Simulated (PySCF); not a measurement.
**Worked example: entropy of an ideal gas**

Al(F)2(Cl)(OH2) (AlClF2H2O), SMILES O.[F][Al]([Cl])[F] (of its parts, which are bonded in the computed structure), neutral, multiplicity 1.

Geometry optimised at PBE0-D3(BJ)/def2-SVP.

PBE0-D3(BJ)/def2-SVP (PySCF 2.14.0) gives the harmonic wavenumbers 117, 133, 179, 225, 253, 262, 448, 498, 567, 662, 810, 930, 1600, 3793, 3886 cm⁻¹ and the rotational temperatures 0.1715, 0.0993, 0.0935 K. The molar mass is 118.44 g/mol, the symmetry number 1, the spin multiplicity 1.

Work out the entropy at 298.15 K and 1 atm in the rigid-rotor, harmonic-oscillator model.


Translation (Sackur–Tetrode at 1 atm): S = R[1.5 ln M + 2.5 ln T − 1.16487] = 168.3 J/(mol K).
Rotation: q = (√π/σ) T^1.5/√(θA θB θC) = 229000, S = R[ln q + 3/2] = 115.1 J/(mol K).
Vibration: with u = 1.4388 ν/T, each mode gives R[u/(e^u − 1) − ln(1 − e^−u)]:
| ν (cm⁻¹) | modes | u | S (J/(mol K)) |
|---|---|---|---|
| 117 | 1 | 0.56 | 13.18 |
| 133 | 1 | 0.64 | 12.14 |
| 179 | 1 | 0.86 | 9.79 |
| 225 | 1 | 1.09 | 8.03 |
| 253 | 1 | 1.22 | 7.15 |
| 262 | 1 | 1.26 | 6.90 |
| 448 | 1 | 2.16 | 3.35 |
| 498 | 1 | 2.40 | 2.77 |
| 567 | 1 | 2.74 | 2.13 |
| 662 | 1 | 3.19 | 1.48 |
| 810 | 1 | 3.91 | 0.83 |
| 930 | 1 | 4.49 | 0.52 |
| 1600 | 1 | 7.72 | 0.03 |
The stiffer modes add less than 0.005 each. Sum 68.3 J/(mol K).
Spin: R ln 1 = 0.0 J/(mol K).
Total 351.7 J/(mol K); the program's own thermochemistry gives 351.7. Translation makes up 48 % and vibration 19 %. Anharmonicity, hindered rotation and orbital degeneracy are left out.
